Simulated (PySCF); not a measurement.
## ReO2Cl3: one run

ReO2Cl3 (singlet). PySCF 2.14.0, RKS r2SCAN, Re def2-SVP with ECP60, O def2-SVP, Cl def2-SVP; non-relativistic Hamiltonian with scalar-relativistic core potentials where named; density fitting; no spin-orbit coupling. The geometry is an unrelaxed template.

```python
mol = gto.M(atom='''
Re     0.00000     0.00000     0.00000
O      0.00000     0.00000     1.48000
O      0.00000     0.00000    -1.48000
Cl     2.19480     0.00000     0.00000
Cl    -1.09740     1.90080     0.00000
Cl    -1.09740    -1.90080     0.00000''',
    basis={'Re': 'def2-SVP', 'O': 'def2-SVP', 'Cl': 'def2-SVP'},
    ecp={'Re': 'def2-SVP'},
    charge=0, spin=0)
mf = dft.RKS(mol, xc='R2SCAN')
mf.grids.atom_grid = (50, 194)
mf = mf.density_fit()  # fitting sets: Re def2-universal-JKFIT, O def2-universal-JKFIT, Cl def2-universal-JKFIT
mf.conv_tol = 1e-08; mf.max_cycle = 55
mf.kernel(dm0)  # dm0: free metal ions and neutral atoms
```

Run from Python with OMP_NUM_THREADS=2; the lines above give its settings. Where DIIS fails, smearing, a level shift and second-order steps follow.
It took 5.4 s on 2 threads of Arm Neoverse V1, on a shared host, peak memory 0.49 GiB.

**Question.** Where do the frontier levels lie, over both spins?

**Answer.** HOMO -5.89 eV, LUMO -5.12 eV. The gap is small, and the closed shell wasn't tested for a lower spin-broken solution.

**Question.** What are the Mulliken charges and spins?

**Answer.** 
```tsv
atom	charge (e)	spin (e)
Re1	0.931	0.000
O2	-0.293	0.000
O3	-0.293	0.000
Cl4	-0.115	0.000
Cl5	-0.115	0.000
Cl6	-0.115	0.000
```
